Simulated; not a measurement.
Lr70+, configuration [Ar] 3d10 4s2 4p3.

All-electron calculation, scalar-relativistic Kohn-Sham, BLYP, spin-polarised, spherical densities, finite nucleus; open shells are filled with parallel spins first (spin-orbit coupling, left out, can overturn this in heavy ions); Fermi nuclear charge, rms radius 5.95 fm (estimated from 0.836 A^(1/3) + 0.57 fm). Program: a radial shooting solver on a logarithmic mesh with Libxc functionals.

Energy parts (hartree):
| part | energy |
|---|---|
| total | -32972.8265 |
| kinetic | 42001.8027 |
| electron-nucleus | -79486.1927 |
| Hartree | 4906.4506 |
| exchange-correlation | -394.8871 |

Orbitals (lengths in bohr, moments of r in powers of bohr; r(90%) holds 90 % of the orbital's charge):
1s up: occ. 1; eigenvalue (hartree) -5822.865; r(90%) 0.0215
1s down: occ. 1; eigenvalue (hartree) -5822.664; r(90%) 0.0215
2s up: occ. 1; eigenvalue (hartree) -1275.908; r(90%) 0.0752
2s down: occ. 1; eigenvalue (hartree) -1275.794; r(90%) 0.0752
2p up: occ. 3; eigenvalue (hartree) -1046.185; r(90%) 0.0759
2p down: occ. 3; eigenvalue (hartree) -1046.022; r(90%) 0.0759
3s up: occ. 1; eigenvalue (hartree) -451.2726; r(90%) 0.180
3s down: occ. 1; eigenvalue (hartree) -451.0979; r(90%) 0.180
3p up: occ. 3; eigenvalue (hartree) -388.1432; r(90%) 0.192
3p down: occ. 3; eigenvalue (hartree) -387.9478; r(90%) 0.191
3d up: occ. 5; eigenvalue (hartree) -344.7602; r(90%) 0.180
3d down: occ. 5; eigenvalue (hartree) -344.5802; r(90%) 0.179
4s up: occ. 1; eigenvalue (hartree) -220.9972; r(90%) 0.343
4s down: occ. 1; eigenvalue (hartree) -220.1658; r(90%) 0.343
4p up: occ. 3; eigenvalue (hartree) -197.4691; r(90%) 0.367
4p down: occ. 0; eigenvalue (hartree) -196.6201; r(90%) 0.367
4d up: occ. 0; eigenvalue (hartree) -180.1567; r(90%) 0.369
4d down: occ. 0; eigenvalue (hartree) -179.3586; r(90%) 0.369
5s up: occ. 0; eigenvalue (hartree) -130.5741; r(90%) 0.564
5s down: occ. 0; eigenvalue (hartree) -130.5633; r(90%) 0.569

The highest occupied level is 4p up at -5373.4 eV. Summed over all electrons, <r^2> = 0.6861 bohr^2, which gives a Langevin (diamagnetic) susceptibility term of -0.543 x 10^-6 cm^3/mol. For comparison, the ionisation energy in NIST's Atomic Spectra Database is 5250 eV (theoretical). In exact Kohn-Sham theory the highest level is minus the ionisation energy, but local and semilocal functionals leave it too shallow, through self-interaction and a potential that decays too fast; potentials with the right tail come closer. Spin moment in Bohr magnetons: 3. The electron density at the nucleus is 1.784e+07 e/bohr^3 (large components only). The density falls to 0.001 e/bohr^3 at r = 0.67 bohr. The spin density at the nucleus is -530.5 e/bohr^3 (1s -392.0, 2s 139.6, 3s 70.3, 4s -348.4).

The calculation behind this took 0.17 s of wall time on one thread (processor not recorded).
